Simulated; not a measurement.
Cu(en)(CN)2 (C4H8CuN4), relaxed as a doublet with UKS PBE-D4/def2-SVP, starting from the GFN2-xTB geometry. Force threshold 0.03 eV/Å.

The relaxation made no stability test and no search for a lower SCF solution. No other spin state of charge 0 was run.

Start:

```tsv
atom	x (Å)	y (Å)	z (Å)
Cu1	-1.3445	-0.5843	0.0813
N2	-0.0151	0.6796	-1.2452
C3	1.1509	1.1778	-0.5262
C4	1.6786	0.0500	0.3620
N5	0.5908	-0.3911	1.2265
H6	0.2586	0.0442	-1.9907
H7	-0.5595	1.4298	-1.6606
H8	1.9471	1.5311	-1.1948
H9	0.8341	2.0147	0.1028
H10	1.9799	-0.7932	-0.2653
H11	2.5571	0.3951	0.9228
H12	0.3930	0.3014	1.9447
H13	0.8037	-1.2695	1.6904
C14	-1.9777	-1.6042	1.5484
N15	-2.2888	-2.2127	2.4717
C16	-2.6391	-0.4437	-1.2943
N17	-3.3690	-0.3251	-2.1734
```

Q: Estimate the energy that the relaxation releases and the steps that it takes.

A: 23.9 kJ/mol, in 8 steps; 29 s on 4 threads of Arm Neoverse V2 on a shared host. No frequencies were taken in this run, so the end may be a saddle point.

Q: Does the start keep its bonding?

A: By distances, no bond broke or formed. The bond that changes most is Cu1–N2, from 2.26 to 2.15 Å (atoms count from 1).

Q: Predict the relaxed structure.

A: 
Cartesian coordinates in Å:
```
Cu -1.237 -0.541 0.069
N -0.030 0.665 -1.236
C 1.165 1.173 -0.546
C 1.695 0.079 0.385
N 0.584 -0.422 1.206
H 0.197 0.050 -2.030
H -0.640 1.401 -1.614
H 1.966 1.512 -1.239
H 0.862 2.057 0.053
H 2.082 -0.769 -0.218
H 2.550 0.464 0.984
H 0.360 0.196 1.999
H 0.747 -1.353 1.610
C -1.998 -1.555 1.534
N -2.300 -2.170 2.494
C -2.630 -0.471 -1.275
N -3.374 -0.316 -2.176
```
Bond lengths: 4 × C–N 1.18 to 1.47 Å; 2 × Cu–N 2.15 Å; 2 × C–Cu 1.94 Å; 1 × C–C 1.53 Å; 4 × C–H 1.11 Å; 4 × H–N 1.03 Å.
